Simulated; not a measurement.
MoCpCl2(py) (C₁₀H₁₀Cl₂MoN). Charge 0, multiplicity 2. Geometry r2SCAN-D4/def2-SVP; atoms count from 1.

```xyz
24

Mo   -0.236   -1.409    0.442
C    -1.958   -0.136    0.802
C    -2.204   -1.409    1.456
C    -2.385   -2.417    0.453
C    -2.228   -1.797   -0.807
C    -1.965   -0.410   -0.622
H    -1.921    0.849    1.270
H    -2.255   -1.571    2.533
H    -2.558   -3.478    0.627
H    -2.212   -2.316   -1.766
H    -1.821    0.323   -1.415
Cl    0.813   -2.472   -1.408
Cl    0.872   -1.733    2.482
N     1.069    0.262    0.001
C     1.638    1.029    0.963
C     2.292    2.222    0.681
C     2.362    2.672   -0.642
C     1.789    1.880   -1.636
C     1.172    0.681   -1.284
H     1.554    0.647    1.982
H     2.735    2.792    1.501
H     2.859    3.614   -0.889
H     1.826    2.170   -2.688
H     0.761    0.006   -2.037
```

In the def2 sets Mo takes a core potential; there is no spin–orbit coupling. Single mean-field runs in def2-TZVP are fitted with def2-universal-jkfit. At PBE0-D4/def2-TZVP a quartet of charge 0 lies 0.40 eV below the doublet, each at its own geometry.

(1) Estimate the Mulliken populations from the PBE0/def2-TZVP orbitals of the program.

(2) Where does the spin sit?

(3) And the Mayer bond orders between heavy atoms (over 0.3)?

Results:

(1) 
```
atom  charge (e)  spin (α − β)  d electrons
 Mo1        0.59          0.98         4.37
  C2       -0.18         -0.05            –
  C3       -0.16         -0.02            –
  C4       -0.15          0.07            –
  C5       -0.07         -0.03            –
  C6       -0.18          0.00            –
  H7        0.14          0.00            –
  H8        0.15          0.01            –
  H9        0.15          0.00            –
 H10        0.15          0.00            –
 H11        0.14          0.00            –
Cl12       -0.42         -0.01            –
Cl13       -0.44          0.02            –
 N14       -0.13         -0.03            –
 C15        0.00          0.04            –
 C16       -0.11         -0.02            –
 C17       -0.11          0.04            –
 C18       -0.11         -0.02            –
 C19       -0.02          0.03            –
 H20        0.16          0.00            –
 H21        0.14          0.00            –
 H22        0.14          0.00            –
 H23        0.14          0.00            –
 H24        0.18          0.00            –
```
Mulliken values depend strongly on the basis.

(2) Summed by element: Mo 0.98, C 0.03, H 0.02, Cl 0.01, N -0.03, of 1 unpaired in all. Largest on single atoms: Mo1 0.98, C4 0.07, C2 -0.05.

(3) Mo1–C2 0.60 (2.17 Å); Mo1–C3 0.50 (2.21 Å); Mo1–C4 0.41 (2.37 Å); Mo1–C5 0.34 (2.38 Å); Mo1–C6 0.50 (2.26 Å); Mo1–Cl12 0.95 (2.38 Å); Mo1–Cl13 0.98 (2.34 Å); Mo1–N14 0.53 (2.17 Å); C2–C3 1.17 (1.45 Å); C2–C6 1.11 (1.45 Å); C3–C4 1.24 (1.43 Å); C4–C5 1.31 (1.41 Å); C5–C6 1.25 (1.42 Å); N14–C15 1.33 (1.36 Å); N14–C19 1.31 (1.36 Å); C15–C16 1.46 (1.39 Å); C16–C17 1.41 (1.40 Å); C17–C18 1.45 (1.39 Å); C18–C19 1.43 (1.39 Å).
